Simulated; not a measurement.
The numbers below are computed, except where a source is named.
Species: At V. Configuration: [Hg] 6p1 (the NIST ground configuration). Code: a radial shooting solver on a logarithmic mesh with Libxc functionals. Model: Dirac Kohn-Sham, PBE, spin-unpolarised, spherical densities, finite nucleus; open shells fill j = l - 1/2 first; Fermi nuclear charge, rms radius 5.5391 fm.

X-ray form factor f0, the Fourier transform of the density (f0(0) = 81):

sin(theta)/lambda (1/angstrom)  f0 (electrons)
0.05                                    80.282
0.1                                     78.255
0.15                                    75.243
0.2                                     71.645
0.25                                    67.818
0.3                                     64.017
0.4                                     56.997
0.5                                     50.989
0.6                                     45.929
0.8                                     37.976
1                                       31.871
1.25                                    25.826
1.5                                     21.272
2                                       15.940

Run time: the run behind this needed 0.13 s of wall time on one thread (processor not recorded).
